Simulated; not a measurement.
Results of a calculation; reference values are marked as such.
All-electron atom: Cf+ in [Rn] 5f10 7s1 (the NIST ground configuration). Level of theory: scalar-relativistic Kohn-Sham, BLYP, spin-polarised, spherical densities, point nucleus; open shells are filled with parallel spins first (spin-orbit coupling, left out, can overturn this in heavy ions) (a radial shooting solver on a logarithmic mesh with Libxc functionals).

Local quantities along the radius. ELF = 1/(1 + alpha^2) is the electron localisation function; alpha = (tau - tau_W)/tau_unif compares the Pauli kinetic energy density with that of the uniform gas (summed over spins); 4 pi r^2 rho is in e/bohr. tau is taken from the large components.

r (bohr)     ELF    alpha  4 pi r^2 rho
0.0008282  1.000  0.01774         25.12
0.001131   1.000  0.02111         36.52
0.001558   0.999  0.02635         52.35
0.002146   0.999  0.03482         72.64
0.002955   0.998  0.04962         96.39
0.004069   0.994  0.07799         120.4
0.005559   0.982   0.1365         138.4
0.007656   0.928   0.2779         144.8
0.01054    0.719   0.6247         137.1
0.01452    0.399    1.228         126.3
0.01984    0.361    1.329         134.2
0.02732    0.611   0.7971         169.5
0.03762    0.747   0.5813         196.4
0.0518     0.555   0.8953         175.6
0.07134    0.354    1.350         156.3
0.09746    0.625   0.7742         186.1
0.1342     0.634   0.7604         170.2
0.1848     0.316    1.470         121.7
0.2545     0.655   0.7259         141.2
0.3477     0.619   0.7851         104.1
0.4789     0.302    1.518         52.29
0.6595     0.632   0.7633         46.62
0.9082     0.494    1.012         29.78
1.251      0.467    1.069         16.59
1.709      0.512   0.9757         8.411
2.353      0.264    1.671         2.753
3.24       0.159    2.296        0.7708
4.463      0.406    1.210        0.2308
6.097      0.520   0.9613       0.04016
8.396      0.167    2.236      0.002181

On this mesh the ELF has minima near r = 0.017, 0.071, 0.18, 0.48, 1.1, 3.2 bohr, which separate the shells, and maxima near 0.038 (0.75), 0.11 (0.70), 0.30 (0.71), 0.66 (0.63), 1.5 (0.52), 6.1 (0.52).

The run behind this needed 0.51 s of wall time on one thread of Arm Neoverse N1. The host was shared with other jobs, which can slow a run.
